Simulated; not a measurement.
Numerical settings for the bohrium ion Bh15+, [Rn] 5f6. All-electron calculation, scalar-relativistic Kohn-Sham, PBEsol, spin-polarised, spherical densities, point nucleus; open shells are filled with parallel spins first (spin-orbit coupling, left out, can overturn this in heavy ions). Program: a radial shooting solver on a logarithmic mesh with Libxc functionals. The defaults (mesh step 0.008 in ln r, mesh end at 40 bohr or more with all orbitals vanishing there, Anderson mixing 0.5 over 9 steps, residual threshold near 1e-9 with the energy settled to 1e-9 hartree or 1e-11 of itself, here a cap of 62 iterations) give E = -41484.618 hartree and 6p at -294.78 eV in 15 iterations. Run on one thread of a shared host, so times are rough (Intel(R) Xeon(R) Platinum 8488C): 0.4 s of CPU time, 0.4 s wall, 15 iterations on 2476 mesh points. Changes against that run (0 stands for a change within the tolerance of the run):

\begin{tabular}{lrrrrr}
setting & iterations & converged & E (mhartree) & e(6p) (meV) & CPU (s) \\ \hline
mesh step in ln r 0.003 & 15 & yes & 0 & 0 & 1.1 \\
mesh step in ln r 0.05 & 15 & yes & +1.11 & +0.164 & 0.08 \\
mesh step in ln r 0.12 & 4 & no & diverged & - & 0.02 \\
mesh end (bohr) 2 & 15 & yes & +815 & +5.78e+03 & 0.35 \\
mesh end (bohr) 400 & 15 & yes & 0 & 0 & 0.4 \\
residual threshold 1e-16 & 62 & no & 0 & 0 & 0.7 \\
residual threshold 1e-13 & 22 & yes & 0 & 0 & 0.43 \\
mixing 0.01 & 20 & yes & 0 & 0 & 0.48 \\
linear mixing, mixing 0.2 & 62 & no & -0.00468 & -0.0494 & 1.4 \\
linear mixing, mixing 0.5 & 31 & yes & 0 & 0 & 0.65 \\
mixing history 2 & 21 & yes & 0 & 0 & 0.47 \\
iteration cap 3 & 3 & no & -538 & -4.85e+03 & 0.11 \\
\end{tabular}

Settings that end as converged yet miss the energy by more than 1 mhartree: mesh step in ln r 0.05 (+0.00111 hartree); mesh end (bohr) 2 (+0.815 hartree). A mesh that ends early acts as a hard wall.
